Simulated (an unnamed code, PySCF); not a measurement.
Breaking the Sn1–H2 bond in FHSn (SMILES [F][SnH]) (multiplicity 1 held, fragments rigid). Energies count from the point at 1.793 Å.
Geometry at that point (charge 0, multiplicity 1):
```xyz
3

Sn    -0.091    -0.174     0.219
H     -1.035    -1.089    -1.000
F      0.620     1.086    -1.105
```

```tsv
level	energy at R = 5.739 Å (kJ/mol)	cost
U-HF/LANL2DZ	184.1	-
R-HF/def2-TZVPP	564.6	-
U-B3LYP/def2-TZVPP	273.9	-
U-wB97X-V/def2-TZVPP	277.7	-
U-MP2/def2-TZVPP	257.5	-
U-SCS-MP2/def2-TZVPP	269.5	-
R-CCSD/def2-TZVPP	306.1	-
U-CCSD/def2-TZVPP	271.7	-
U-CCSD(T)/def2-TZVPP	272.5	-
CASSCF(2,2)/def2-TZVPP	241.3	-
SC-NEVPT2 on CASSCF(2,2)/def2-TZVPP	256.2	-
FIC-NEVPT4(SD) on CASSCF(2,2)/def2-TZVPP	268.3	-
FIC-MRCISD on CASSCF(2,2)/def2-TZVPP	269.5	-
FIC-MRCISD+Q on CASSCF(2,2)/def2-TZVPP	273.3	-
```

The rows run from 184.1 (U-HF/LANL2DZ) to 564.6 kJ/mol (R-HF/def2-TZVPP). In def2-TZVPP the value moves U-MP2 257.5, U-CCSD 271.7, U-CCSD(T) 272.5, a shift of 14.9 from U-MP2 to U-CCSD(T). R-CCSD ends too high at 306.1 kJ/mol (U-CCSD 271.7, FIC-MRCISD+Q 273.3): like the far higher R-HF value, this is a failure of the method, whose closed-shell reference cannot describe the broken bond, and not the bond's true energy.

Restricted levels (R-, RO-) in cc, def2 and unpolarised 6-31G sets keep to the state of the molecule at rest. U- levels take the lowest unrestricted solution at each point, which mixes spins at long bonds. Active spaces are followed from a long bond inwards. Curves can end on different states.

Frozen-core correlation. Filled d and f shells under p-block atoms count as core. Rows in LANL2DZ carry no dispersion term and start afresh at each structure. LANL2DZ brings its own core potentials from Na on.

Doubts at one or more of the structures used: a spin-contaminated determinant (U-HF/LANL2DZ, U-B3LYP/def2-TZVPP, U-wB97X-V/def2-TZVPP, U-MP2/def2-TZVPP, U-SCS-MP2/def2-TZVPP, U-CCSD/def2-TZVPP, U-CCSD(T)/def2-TZVPP); a restricted determinant that unrestricted orbitals would lower (R-HF/def2-TZVPP, R-CCSD/def2-TZVPP); other coupled-cluster roots lie near (R-CCSD/def2-TZVPP); T1 above 0.05 (R-CCSD/def2-TZVPP).

Codes used: unnamed code; PySCF for LANL2DZ rows. Values without a source in brackets are computed. In def2 rows elements past Kr take small-core potentials, without spin–orbit coupling.

Costs are rough ratios of core time to R-PBE/def2-TZVPP (about 1.9 s over the structures, on one shared machine); a dash marks a level with no comparable run of its own.
